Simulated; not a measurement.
Reactions of C2H9OPSi, SMILES `C[Si](C)(O)P`.

Program: an electronic-structure code. Geometries: PBE0-D4/def2-TZVP. ΔE: electronic, gas phase. CCSD(T)/CBS is the MP2 limit (def2-TZVPP, def2-QZVPP) plus CCSD(T) − MP2 in def2-TZVPP, frozen cores. This one scheme is used for every species, atoms too. Open shells (•) are unrestricted, without spin–orbit coupling. Spin–orbit coupling would lower the free atoms: a little for C, O, Si. Elements past krypton have def2 core potentials. Bonds to In are less sure, by a few kJ/mol each and by 10 to 20 or more in all where they break to atoms, as the def2 sets lack core-valence functions. One conformer a species, not always the lowest.

(1) Order these by ΔE at CCSD(T)/CBS, lowest first. (Best estimate.)
A. `C[Si](C)(O)P` → 2 C• + 9 H• + O• + P• + Si•
B. `C[Si](C)(O)P` → `[CH2]` (triplet) + `C[SiH](O)P`
C. `C[Si](C)(O)P` + `[OH][In]([OH])[O][SiH3]` → `C[O][In]([OH])[O][SiH3]` + `C[SiH](O)P`
D. `C[Si](C)(O)P` + HCl → `C[Si](C)(P)Cl` + H₂O
E. `C[Si](C)(O)P` + HCl → `C[Si](C)(O)Cl` + PH₃
F. `C[Si](C)(O)P` + NH₃ → `C[Si](C)(N)O` + PH₃
G. `C[Si](C)(O)P` + H₂O → `C[Si](C)(O)O` + PH₃
H. `C[Si](C)(O)P` + CH₄ → `C[Si](C)(C)O` + PH₃

Largest T1 diagnostic: 0.016, for `[OH][In]([OH])[O][SiH3]`.

## Answers

(1) E (-24.2 kcal/mol), G (-21.8 kcal/mol), F (-11.2 kcal/mol), D (-4.2 kcal/mol), H (+5.1 kcal/mol), C (+26.2 kcal/mol), B (+115.1 kcal/mol), A (+1208.6 kcal/mol).

Wall-clock times of runs on species here: PBE0-D4/def2-TZVP vibrational analysis (12 runs), 0.8 s to 3.8 min each. They ran on 2 to 4 threads of various AMD EPYC, Arm Neoverse and Intel Xeon processors (where recorded), plus one NVIDIA H100 GPU for one of the runs. Some shared hosts and GPUs; development build.
